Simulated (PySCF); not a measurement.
Intended: C$_{4}$H$_{9}$O$_{3}$Si, doublet, geometry from GFN2-xTB, R2SCAN/STO-3G in PySCF.

The PySCF input:
```python
from pyscf import gto, scf, dft

mol = gto.Mole()
mol.atom = '''
    C    -1.163783    2.320778   -0.054448
    C    -0.209185    1.610392    0.464487
    Si    0.171959   -0.253325   -0.237802
    O     0.230816   -0.048885   -1.752002
    O    -1.033368   -0.989531    0.580556
    C    -2.353456   -0.982096    0.153102
    O     1.421266   -0.667305    0.713728
    C     2.753471   -0.532762    0.334699
    H    -1.422834    3.299643    0.333557
    H    -1.733795    1.990957   -0.907016
    H     0.431904    1.842881    1.292590
    H    -2.424526   -1.172842   -0.919232
    H    -2.889259   -1.758083    0.702362
    H    -2.817356   -0.012551    0.366735
    H     3.332766   -1.293814    0.860553
    H     3.128938    0.455921    0.615991
    H     2.874739   -0.657676   -0.741603
'''
mol.basis = 'sto-3g'
mol.charge = 0
mol.verbose = 4
mol.build()

mf = dft.UKS(mol)
mf.xc = 'r2scan'
mf.kernel()
mf.analyze()
```

It wrote (shortened):

```
Traceback (most recent call last):
  File "input.py", line 26, in <module>
  File "site-packages/pyscf/gto/mole.py", line 2604, in build
  File "site-packages/pyscf/gto/mole.py", line 2392, in nelec
RuntimeError: Electron number 71 and spin 0 are not consistent
Note mol.spin = 2S = Nalpha - Nbeta, not 2S+1
```

**Question.** Why isn't this the intended calculation, and what should change?

**Answer.** spin was left out for an open shell. The program stops before any SCF cycle: `RuntimeError: Electron number 71 and spin 0 are not consistent`. Mend: spin=1.
```diff
 mol.charge = 0
+mol.spin = 1
 mol.build()
```
The mended run converges to -664.33814 Eh.
